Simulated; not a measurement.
Reactions of C2H8FNSi, SMILES `C[SiH2]NCF`.

Program: an electronic-structure code. Geometries: PBE0-D4/def2-TZVP. ΔE: electronic, gas phase. CCSD(T)/CBS is the MP2 limit (def2-TZVPP, def2-QZVPP) plus CCSD(T) − MP2 in def2-TZVPP, frozen cores. This one scheme is used for every species. Triplets are unrestricted, without spin–orbit coupling. For Ga outer-core shells are correlated without core-valence functions, which leaves a few kJ/mol of doubt a bond. Scalar relativity is left out up to krypton. Each species was taken in one conformer, which may not be the lowest.

(1) Order these by ΔE at CCSD(T)/CBS, lowest first. (Estimate.)
A. `C[SiH2]NCF` → `CNCF` + `[SiH2]`
B. `C[SiH2]NCF` → `[CH2]` (triplet) + `FCN[SiH3]`
C. `C[SiH2]NCF` + `[CH3][GaH2]` → `[CH3][GaH][CH2]F` + `C[SiH2]N`
D. `C[SiH2]NCF` + `[SiH3]S` → `C[SiH2]S[SiH3]` + `NCF`
E. `C[SiH2]NCF` + `BO[SiH3]` → `C[SiH2]BO[SiH3]` + `NCF`
F. `C[SiH2]NCF` + `N=C[SiH3]` → `C[SiH2][SiH2]C=N` + `NCF`
G. `C[SiH2]NCF` + BH₃ → `BCN[SiH2]C` + H–F

Largest T1 diagnostic: 0.014, for `[SiH2]`.

Results:

(1) G (-56.4 kJ/mol), D (-23.9 kJ/mol), C (-10.1 kJ/mol), F (+38.3 kJ/mol), E (+72.5 kJ/mol), A (+352.2 kJ/mol), B (+482.0 kJ/mol).

Wall times of runs on species here (2 to 15 atoms): PBE0-D4/def2-TZVPP single point (18 runs), 0.15 to 4.8 s each; PBE0-D4/def2-TZVP vibrational analysis (13 runs), 0.9 s to 2.4 min each. They ran on 2 to 4 threads of various AMD EPYC, Arm Neoverse and Intel Xeon processors (where recorded). Some hosts were shared with other jobs. The program was a development build.
